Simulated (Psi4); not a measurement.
cadmium atom (Cd), singlet (core potentials on Cd).

Psi4 was given this input:
```
memory 2 GB

molecule {
0 1
Cd    0.00000000    0.00000000    0.00000000
}

set {
  basis def2-svp
}

energy('pbe')
print_variables()
```

### Question
What does this run give for the number of basis functions and the total energy?

### Answer

- number of basis functions: 31
- total energy: -335.493115 Ry
